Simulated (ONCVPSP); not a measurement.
**Bk: variants of one ONCV potential**

Base potential:

ONCVPSP 4.0.1 input, shortened (lines: element, Z, core and valence counts, functional; n l f; lmax; l rc ep ncon nbas qcut; lloc lpopt rc5 dvloc0; l nproj debl; icmod fcfact rcfact), PBE, fully relativistic:

```
  Bk 97.00   13    4        4      upf
    1    0    2.00
    2    0    2.00
    2    1    6.00
    3    0    2.00
    3    1    6.00
    3    2   10.00
    4    0    2.00
    4    1    6.00
    4    2   10.00
    4    3   14.00
    5    0    2.00
    5    1    6.00
    5    2   10.00
    5    3    9.00
    6    0    2.00
    6    1    6.00
    7    0    2.00
    3
    0    2.05    0.00    4    7    6.80
    1    2.60    0.00    4    9    5.20
    2    2.10    0.10    4    7    5.00
    3    1.55    0.00    4    9   12.50
    4    5    1.10    3.00
    0    3    2.40
    1    2    3.20
    2    2    2.90
    3    2    3.20
    3    2.75    1.55
```

Open shells are filled in proportion to 2j + 1.

In the d channel the program set the typed energies aside and used 0.050, 2.950 Ha (j = l + 1/2; the other j can differ).

All-electron outer shells of the reference configuration (PBE, scalar-relativistic, ld1.x):

| shell | level (eV) | outermost node (bohr) | outermost maximum (bohr) |
| --- | --- | --- | --- |
| 6s | -54.46 | 0.70 | 1.21 |
| 6p | -23.74 | 0.80 | 1.47 |
| 7s | -3.94 | 1.59 | 3.32 |
| 5f | -3.58 | 0.39 | 0.89 |

Cutoffs, loose and tight: the cutoffs (Ha) at which the residual kinetic energy of the hardest occupied pseudo-wave falls to 1 and 0.1 mHa per electron. They do not see the model core or the augmentation charge, which bear on the density cutoff. Test errors are all-electron minus pseudo excitation energies from the reference, over the configurations 5f9 6s2 6p6 7s1; 5f9 6s2 6p6 7s0; 5f8 6s2 6p6 7s0; 5f8 6s2 6p6 7s2. A dash means not determined; rows that change the core or the reference have their own tests. The largest error is taken over the tests solved by every variant that gives reliable tests at all: 5f8 6s2 6p6 7s2; 5f9 6s2 6p6 7s0; 5f9 6s2 6p6 7s1.

A true bound ghost makes a file unfit for plane-wave use even where its test errors are small: the radial tests pick states by their node count and pass the ghost by.

```tsv
change	outcome	cutoff, loose	cutoff, tight	bound ghosts	GHOST(+) flags above zero	largest test error (meV)
base	generated, projector energies reset by the program	55 Ha	62 Ha	s	p3/2, d5/2, p1/2, d3/2	+20
d: qcut 4.8	generated, projector energies reset by the program	55 Ha	62 Ha	s	p3/2, d5/2, p1/2, d3/2	+20
s: nbas 9	generated, projector energies reset by the program	55 Ha	62 Ha	s	p3/2, d5/2, p1/2, d3/2	+20
p: nproj 3	generated, projector energies reset by the program	55 Ha	62 Ha	s	p3/2, d5/2, p1/2, d3/2	+20
p: ncon 3, nbas 8	generated, projector energies reset by the program	55 Ha	62 Ha	s	p3/2, d5/2, p1/2, d3/2	+22
```

**Question.** What comes out with this change to the base: core correction Teter function, fcfact 2.75, rcfact 2.06?

**Answer.** outcome: generated, projector energies reset by the program; cutoff, loose: 55 Ha; cutoff, tight: 62 Ha; bound ghosts: s; GHOST(+) flags above zero: p3/2, d5/2, p1/2, d3/2; largest test error (meV): -96.

**Question.** What comes out with this change to the base: scalar-relativistic?

**Answer.** outcome: generated, projector energies reset by the program; cutoff, loose: 55 Ha; cutoff, tight: 62 Ha; bound ghosts: s; GHOST(+) flags above zero: p, d; largest test error (meV): +71.

**Question.** What comes out with this change to the base: local potential polynomial inside 1.10 bohr (lpopt 5, dvloc0 -3 Ha)?

**Answer.** outcome: generated, projector energies reset by the program; cutoff, loose: 55 Ha; cutoff, tight: 62 Ha; bound ghosts: s, p3/2, p1/2; GHOST(+) flags above zero: d5/2, d3/2; largest test error (meV): +20.

Timing: 8 timed runs behind this took 7.9 to 12 s of wall time each (median 11 s), on one thread (processor not recorded).
